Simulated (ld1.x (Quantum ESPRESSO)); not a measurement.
# Pseudopotential generation for protactinium (Pa): TM, LDA (PZ), scalar-relativistic.

Pa (Z = 91), norm-conserving Troullier–Martins (Kleinman–Bylander form), made with ld1.x (Quantum ESPRESSO) 7.5 (LDA (PZ), scalar-relativistic). Core [Xe] 4f14 5d10 6s2, reference 5f2 6p6 6d1 7s1.5 7p0.5. Waves: 7s (bound): rc 3.30 bohr; 6p (bound): rc 3.30 bohr; 6d (bound): rc 2.70 bohr; 5f (bound): rc 1.30 bohr. Local part: all-electron potential smoothed inside 3.10 bohr (lloc = -1). Core correction: none.

Occupied shells without a wave of their own: 7p. They enter only through the test configuration that unscreens the potential.

All-electron outer shells of the reference configuration (LDA (PZ), scalar-relativistic, ld1.x):

```
shell  level (eV)  outermost node (bohr)  outermost maximum (bohr)
   5d      -93.83                   0.43                      0.82
   6s      -46.60                   0.80                      1.39
   6p      -23.21                   0.91                      1.65
   7s       -4.77                   1.79                      3.50
   5f       -3.17                   0.45                      1.11
   6d       -3.05                   1.10                      2.46
   7p       -1.59                   2.26                      4.96
```

What the tests gave:

- Cutoffs needed: 110 Ry and 140 Ry (the cutoffs (Ry, on a coarse ladder) from which the occupation-weighted sum of valence levels, in a spherical-Bessel basis at the reference potential, stays within 10 and 1 mRy of its value at 400 Ry)
- Ghost test: ghost state, extra bound levels that the all-electron valence spectrum of the same l lacks: s at -16.9 eV; a true bound ghost makes a file unfit for plane-wave use (spherical-Bessel basis up to 400 Ry, 20 bohr box)
- Configuration tests: 1 of 9 tests not solved or not reliable; not counted: 5f1 6p6 6d1 7s2 7p0 (solver errors, printed error -27.5 eV)

Generation and tests took about 7.9 s on one core of a shared server CPU.
